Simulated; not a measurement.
Reaction (formal exchange of groups at the Se–C bond): `CC([SeH])[TeH]` + `CC=C=N` → `CC([SeH])=C=N` + `CC[TeH]`

Calculated with an electronic-structure code (gas phase, PBE0-D4/def2-TZVP geometries, no zero-point term in ΔE). CBS: MP2 limit from def2 TZ/QZ plus the TZ coupled-cluster correction, frozen cores. DFT in def2-TZVPP. def2 core potentials past Kr. For Se, Te outer-core shells are correlated without core-valence functions, which leaves a few kJ/mol of doubt a bond. Scalar relativity is left out up to krypton. Each species was taken in one conformer, which may not be the lowest.

`CC([SeH])[TeH]`:

Z-matrix (Å, degrees):
```
C
C 1 1.510
H 1 1.091 2 111.1
H 1 1.093 2 110.7 3 120.6
H 1 1.095 2 110.3 3 -119.5
Se 2 1.956 1 113.5 3 58.9
Te 2 2.155 1 113.2 3 -63.5
H 2 1.091 1 111.5 3 -179.1
H 6 1.477 2 95.5 1 51.3
H 7 1.658 2 92.5 1 55.6
```

`CC=C=N`:

```xyz
9

C     0.820   -0.877   -0.498
C     0.153   -0.093    0.592
C    -0.661    0.906    0.377
N    -1.322    1.913    0.175
H     0.534   -1.932   -0.460
H     0.554   -0.491   -1.482
H     1.909   -0.830   -0.402
H     0.337   -0.359    1.628
H    -2.324    1.764    0.069
```

`CC([SeH])=C=N`:

Cartesian coordinates in Å:
```
C 0.970 0.933 -0.274
C -0.168 -0.038 -0.261
Se -1.811 0.371 -1.149
C -0.124 -1.222 0.294
N -0.038 -2.371 0.691
H 1.237 1.197 -1.301
H 1.850 0.509 0.214
H 0.701 1.858 0.244
H -2.324 1.297 -0.122
H -0.293 -2.534 1.663
```

`CC[TeH]`:

```xyz
9

C     0.792   -0.860    0.120
C     0.005    0.360   -0.307
Te   -1.775    0.547    0.899
H     1.103   -0.794    1.166
H     1.696   -0.960   -0.487
H     0.210   -1.777    0.000
H    -0.317    0.288   -1.345
H     0.579    1.276   -0.175
H    -2.293    1.920    0.127
```

| level | ΔE (kJ/mol) | difference from CCSD(T)/CBS |
| --- | --- | --- |
| r2SCAN-D4 | -9.6 | -7.6 |
| ωB97X-V | -7.2 | -5.2 |
| r2SCAN | -9.8 | -7.8 |
| SCS-MP2/def2-TZVPP | -6.4 | -4.4 |
| CCSD/def2-TZVPP | -6.7 | -4.7 |
| HF/def2-QZVPP | -13.0 | -11.0 |
| MP2/def2-QZVPP | -2.9 | -0.9 |
| SCS-MP2/def2-QZVPP | -4.4 | -2.4 |
| HF/CBS(def2) | -13.0 | -11.0 |
| CCSD/CBS(def2) | -2.5 | -0.5 |
| CCSD(T)/CBS | -2.0 | 0 |

Largest T1 diagnostic among the species: 0.013.

In def2-TZVPP, CCSD(T) changes the Hartree–Fock value by +6.8 kJ/mol (the triples alone add +0.6 kJ/mol) and MP2 changes it by +7.7 kJ/mol. The D4 term adds +3.2 kJ/mol with B3LYP and +1.5 kJ/mol with PBE0; it sums over pairs of atoms, weighted by their polarisabilities, and B3LYP, whose exchange is more repulsive, gets the larger term.

B3LYP here is the variant with VWN-RPA as its local correlation; programs differ in this.

CCSD(T)/CBS has its own doubt, a few kJ/mol and more with outer-core shells, so smaller differences from it don't rank the levels.

Wall times of runs on species here (9 to 10 atoms): PBE0-D4/def2-TZVPP single point (4 runs), 2 to 8.5 s each; r2SCAN-D4/def2-TZVPP single point (4 runs), 2.8 to 9 s each; wB97X-V/def2-TZVPP single point (4 runs), 4.3 to 15 s each; PBE0-D4/def2-TZVP relaxation (4 runs), 19 to 64 s each; CCSD(T)/def2-TZVPP single point (4 runs), 53 s to 5.9 min each; PBE0-D4/def2-TZVP vibrational analysis (3 runs), 1.7 to 4.3 min each. They ran on 2 to 4 threads of various AMD EPYC, Arm Neoverse and Intel Xeon processors (where recorded). Some hosts were shared with other jobs. The program was a development build.
